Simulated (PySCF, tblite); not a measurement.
Isomers of C5H14N2Si2, one GFN2-xTB conformer each. Single-point energies are computed at PBE0/pcSseg-1 (PySCF, gas phase, no added dispersion term), electronic only.

Problem. Rank them by PBE0/pcSseg-1 energy, lowest first (kcal/mol).
A. `[CH3:1][Si@H:2]1[NH:3][CH2:4][SiH2:5][N:6]1[CH:7]1[CH2:8][CH2:9]1` with Si5–N6–C7–C8 -8°, C1–Si2–N3–C4 138°, Si2–N3–C4–Si5 -23°, N3–C4–Si5–N6 15°, C4–Si5–N6–C7 -177°
B. `[CH3:1][CH:2]([CH3:3])[Si@H:4]([CH2:5][C:6]#[N:7])[SiH2:8][NH2:9]` with C1–C2–Si4–C5 74°, C2–Si4–C5–C6 -72°, C2–Si4–Si8–N9 114°, Si4–Si8–N9–H -46° and 174°
C. `[CH3:1][C:2]([CH3:3])([SiH2:4][NH2:5])[SiH2:6][CH2:7][C:8]#[N:9]` with C1–C2–Si4–N5 56°, C2–Si4–N5–H 51° and -172°, C1–C2–Si6–C7 65°, C2–Si6–C7–C8 178°
D. `[CH3:1][SiH2:2][CH2:3][Si@@H:4]([C:5]#[N:6])[N:7]([CH3:8])[CH3:9]` with C1–Si2–C3–Si4 60°, Si2–C3–Si4–C5 47°, C3–Si4–N7–C8 -158°
E. `[CH3:1][CH2:2][N:3]([SiH3:4])[SiH2:5][CH2:6][CH2:7][C:8]#[N:9]` with C1–C2–N3–Si4 83°, C2–N3–Si5–C6 -152°, N3–Si5–C6–C7 55°, Si5–C6–C7–C8 -177°

Solution. A (0.0), D (8.6), B (11.6), C (14.2), E (16.2).

As drawn, the lowest has a three-membered ring and an N–H bond, which the highest lacks; the highest has a C≡N group, which the lowest lacks. Neighbours under 2.5 kcal/mol apart (CC(C)([SiH2]N)[SiH2]CC#N and CCN([SiH3])[SiH2]CCC#N) can change places with a better method, another conformer or zero-point energy. GFN2-xTB itself gives, in the same order: 0.0, 51.5, 45.9, 43.9, 16.1. Both levels put the same isomer lowest; measured from each level's own lowest isomer, the values differ by up to 42.9 kcal/mol (C[SiH2]C[Si@@H](C#N)N(C)C: 51.5 against 8.6).

Problem. Which frontier levels, dipoles and rotational constants go with these structures?

Solution. 
| SMILES | HOMO (eV, PBE0/pcSseg-1) | LUMO (eV) | dipole (D) | A, B, C (MHz) |
| --- | --- | --- | --- | --- |
| C[Si@H]1NC[SiH2]N1C1CC1 | -6.20 | 0.90 | 0.67 | 1611, 1067, 716.0 |
| C[SiH2]C[Si@@H](C#N)N(C)C | -6.74 | -0.27 | 4.33 | 1682, 675.6, 541.1 |
| CC(C)[Si@H](CC#N)[SiH2]N | -7.34 | -0.55 | 2.59 | 1234, 937.9, 702.2 |
| CC(C)([SiH2]N)[SiH2]CC#N | -7.62 | 0.08 | 5.91 | 2153, 572.5, 519.3 |
| CCN([SiH3])[SiH2]CCC#N | -7.23 | 0.20 | 4.78 | 2193, 541.5, 480.2 |

Problem. What happens when harmonic zero-point energies from GFN2-xTB frequencies are added?

Solution. 
| SMILES | ZPE (kcal/mol) | electronic (kcal/mol) | with ZPE (kcal/mol) |
| --- | --- | --- | --- |
| C[Si@H]1NC[SiH2]N1C1CC1 | 114.4 | 0.0 | 0.0 |
| C[SiH2]C[Si@@H](C#N)N(C)C | 111.7 | 8.6 | 5.9 |
| CC(C)[Si@H](CC#N)[SiH2]N | 112.5 | 11.6 | 9.6 |
| CC(C)([SiH2]N)[SiH2]CC#N | 110.8 | 14.2 | 10.7 |
| CCN([SiH3])[SiH2]CCC#N | 110.5 | 16.2 | 12.3 |

The zero-point energies span 3.9 kcal/mol. The order is unchanged.

Wall-clock times with 23 atoms in the input: PBE0/pcSseg-1 NMR shielding in PySCF (5 runs), 51 s to 2 min each. They ran on one thread of various Arm Neoverse and Intel Xeon processors. Each time covers all that its run computed. The hosts were shared with other jobs, which can slow a run.
